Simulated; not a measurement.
Gas-phase electronic energies from the program, PBE0-D4/def2-TZVP geometries. CCSD(T)/CBS adds triple-zeta CCSD(T) − MP2 to the extrapolated MP2 energy (def2 sets, frozen cores). This one scheme is used for every species. DFT in def2-TZVPP. B3LYP here is the variant with VWN-RPA as its local correlation; programs differ in this. Triplets are unrestricted, without spin–orbit coupling. Elements past krypton have def2 core potentials. For I outer-core shells are correlated without core-valence functions, which leaves a few kJ/mol of doubt a bond. One conformer a species, not always the lowest.

Consider the formal loss of a carbene: `C[CH2][AlH][I]` → `[CH3][AlH][I]` + `[CH2]` (triplet).

`C[CH2][AlH][I]`:

Cartesian coordinates in Å:
```
C -1.101 0.477 -0.564
C -0.324 -0.010 0.655
Al 1.521 -0.578 0.382
I 2.479 -0.530 -1.909
H -1.161 -0.293 -1.338
H -2.125 0.762 -0.305
H -0.625 1.346 -1.025
H -0.298 0.765 1.434
H -0.839 -0.856 1.131
H 2.473 -1.084 1.539
```

`[CH3][AlH][I]`:

Z-matrix (Å, degrees):
```
C
Al 1 1.940
H 1 1.091 2 112.7
H 1 1.095 2 110.3 3 121.2
H 1 1.095 2 110.3 3 -121.2
I 2 2.483 1 119.5 3 0.2
H 2 1.580 1 124.3 3 -179.8
```

`[CH2]` (triplet):

Z-matrix (Å, degrees):
```
C
H 1 1.079
H 1 1.079 2 134.9
```

Task: Is it downhill or uphill in electronic energy at CCSD(T)/CBS, and by how much? (Estimate.)

Result: the program gave: Uphill: ΔE = +4.36 eV.

Task: What do these levels give: PBE-D4, PBE0-D4, ωB97X-V, PBE, B3LYP, CCSD/def2-TZVPP? (Estimate.)

Result: the program gave: PBE-D4 4.42, PBE0-D4 4.33, ωB97X-V 4.46, PBE 4.35, B3LYP 4.16, CCSD/def2-TZVPP 4.12 eV.

Largest T1 diagnostic among the species: 0.011.

From PBE to PBE0 (25 % exact exchange), in def2-TZVPP and without D4, ΔE moves by −0.08 eV. In def2-TZVPP, CCSD(T) changes the Hartree–Fock value by +1.43 eV (the triples alone add +0.12 eV) and MP2 changes it by +1.56 eV. The D4 term adds +0.12 eV with B3LYP and +0.06 eV with PBE0; it sums over pairs of atoms, weighted by their polarisabilities, and B3LYP, whose exchange is more repulsive, gets the larger term.

Wall times of runs on species here (3 to 10 atoms): PBE-D4/def2-TZVPP single point (3 runs), 0.5 to 3.1 s each on 2 to 4 threads; PBE0-D4/def2-TZVPP single point (3 runs), 0.5 to 3.2 s each on 2 to 4 threads; wB97X-V/def2-TZVPP single point (3 runs), 0.96 to 8.5 s each on 2 to 4 threads; PBE0-D4/def2-TZVP relaxation (3 runs), 2.4 to 20 s each on 2 to 4 threads; PBE0-D4/def2-TZVP vibrational analysis (2 runs), 1.9 to 68 s each on 2 threads; CCSD(T)/def2-TZVPP single point (3 runs), 1 s to 3 min each on 2 to 4 threads. They ran on AMD EPYC 7R13 or Arm Neoverse V1 (where recorded). Some hosts were shared with other jobs. The program was a development build.
